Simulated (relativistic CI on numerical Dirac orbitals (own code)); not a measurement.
## One change at a time: Pa XXVIII

Base calculation: Dirac-Coulomb-Breit CI, KLI orbitals optimised for each configuration, model QED, unscaled Slater integrals.

Configurations in the expansion (outside the closed core [Kr] 4d10): 4f14 5s2 5p2, 4f14 5s 5p3, 4f14 5s2 5p 5d, 4f14 5p4, 4f14 5s2 5d2, 4f14 5s 5p2 5d, 4f14 5s2 5p 5f, 4f12 5s2 5p4, 4f14 5p2 5d2, 4f13 5s2 5p3, 4f14 5s 5p2 5f, 4f14 5s2 5p 5g, 4f14 5s2 5f2, 4f13 5s 5p4, 4f14 5p3 5d, 4f14 5s 5p 5d2. Levels of other configurations are missing.

Variants: (1) valence Slater integrals scaled by 0.9. Shifts of the energy above 4f14 5s2 5p2 3P_0, in cm⁻¹, for the lowest level and the first level of each name with at least 55 % of one term (blank where a level changes its place among those of its configuration and J or its character, or is not in the variant):

```tsv
Level	Base	Δ(1)
4f14 5s2 5p2 3P_0	0	0
4f14 5s2 5p2 3P_1	489445	+2890
4f14 5s2 5p2 1D_2	510945	+925
4f14 5s2 5p2 3P_2	1017332	+2580
4f14 5s2 5p2 1S_0	1064391	-1995
4f14 5s2 5p 5d 3F°_2	1305073	+5851
4f14 5s 5p3 3D°_3	1532148	+3079
4f14 5s 5p3 3P°_0	1550006	+2585
4f14 5s 5p3 1D°_2	1600754	-1814
4f14 5s2 5p 5d 3P°_1	1881887	-85
4f14 5s2 5p 5d 3P°_0	1884518	-706
4f14 5s2 5p 5d 3F°_4	1916902	+6218
4f14 5s2 5p 5d 1P°_1	2024457	-4660
4f13 5s2 5p3 3D_1	2026611	+858
4f14 5s 5p2 5d 5D_0	2271736	+11223
4f14 5s 5p2 5d 5D_1	2274420	+11313
4f13 5s2 5p3 5F_5	2448033	+2256
```

At this charge energies of transitions that change n are usually good to better than 1 %, and those within a shell (Δn = 0) to a few per cent.

Ionisation energy from the two ground configurations alone: base 864.618 eV. The NIST ASD value (theoretical) is 880 eV.

LS names give the leading component of a level, which can be under half, so a name can repeat, a term be missing and a line seem to break the LS rules.

Time and hardware: two timed runs behind this took 1.6 s of wall time each, on one thread (processor not recorded).
